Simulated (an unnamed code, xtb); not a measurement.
One start, two levels: CuCl2 (intended: SMILES [Cl][Cu][Cl]), all coordinates scaled by 0.88.

```xyz
3

Cu     0.0000     0.0001     0.0001
Cl    -0.7408     0.2026    -1.6177
Cl     0.7408    -0.2027     1.6176
```
Charge 0, spin multiplicity 2.

With GFN2-xTB in xtb 6.7.1 the first stationary point (minimum) lies 17.7 kcal/mol below the start; the intended bonds are there; point group D∞h.

Problem. What does PBE0/def2-TZVP, unrestricted as run in the unnamed code give from the same start?

Solution. The same connectivity: the first stationary point (minimum) lies 41.9 kcal/mol below the start; the intended bonds are there; point group D∞h.
Bonds (Å): Cu1–Cl2 2.062, Cu1–Cl3 2.062; angles (°): Cl2–Cu1–Cl3 180.0. The multiplicity was held at 2; other spin states were not compared, and one may lie lower.
GFN2-xTB: This xTB method has no spin polarisation; the multiplicity only sets the occupations.
PBE0: <S²> = 0.76.
PBE0: This linear structure has bending modes that are not degenerate, as happens for one component of a Π or Δ state; one real determinant describes such a state only in part. Bonds are judged by distance (1.2 times the sum of covalent radii, 1.32 for bridging hydrogen, 1.5 where pieces are held stiffly; atoms across a flat four-ring of two O, N, S or halogen bridges, and doubly bridged s-block atoms, are not joined).
